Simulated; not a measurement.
Consider the cleavage of the Si–In bond: `[F][InH][SiH3]` + `C[NH][AlH][OH]` → `C[NH][AlH][O][SiH3]` + `[F][InH2]`.

Isolated molecules relaxed with PBE0-D4/def2-TZVP; ΔE leaves out vibrations. CCSD(T)/CBS is the MP2 limit (def2-TZVPP, def2-QZVPP) plus CCSD(T) − MP2 in def2-TZVPP, frozen cores. Functionals use def2-TZVPP. B3LYP here is the variant with VWN-RPA as its local correlation; programs differ in this. Elements past krypton have def2 core potentials. For In outer-core shells are correlated without core-valence functions, which leaves a few kJ/mol of doubt a bond. One conformer a species, not always the lowest.

| level | ΔE (kJ/mol) |
| --- | --- |
| r2SCAN-D4 | -75.2 |
| B3LYP-D4 | -79.7 |
| ωB97X-V | -80.5 |
| ωB97M-V | -80.6 |
| PBE | -54.1 |
| CCSD/def2-TZVPP | -83.6 |
| SCS-MP2/def2-QZVPP | -86.9 |
| HF/CBS(def2) | -108.6 |

Question: What does CCSD(T)/CBS give? (Best estimate.)

Answer: Computed: -77.0 kJ/mol. The listed levels differ from it by 1.8, -2.7, -3.5, -3.6, 22.9, -6.6, -9.9, -31.6 kJ/mol.

Largest T1 diagnostic among the species: 0.016.

In def2-TZVPP, CCSD(T) changes the Hartree–Fock value by +25.3 kJ/mol (the triples alone add +3.1 kJ/mol) and MP2 changes it by +23.8 kJ/mol. From PBE to PBE0 (25 % exact exchange), in def2-TZVPP and without D4, ΔE moves by −9.6 kJ/mol.

CCSD(T)/CBS has its own doubt, a few kJ/mol and more with outer-core shells, so smaller differences from it don't rank the levels.

Wall-clock times of runs on species here (4 to 13 atoms): PBE0-D4/def2-TZVPP single point (4 runs), 0.9 to 4.2 s each on 2 to 4 threads; wB97X-V/def2-TZVPP single point (4 runs), 2 to 11 s each on 2 to 4 threads; CCSD(T)/def2-QZVPP single point, 46 s on 2 threads; PBE0-D4/def2-TZVP vibrational analysis (3 runs), 18 s to 2.1 min each on 2 threads. They ran on Arm Neoverse V1 or Arm Neoverse V2 (where recorded). Some hosts were shared, and the program was a development build.
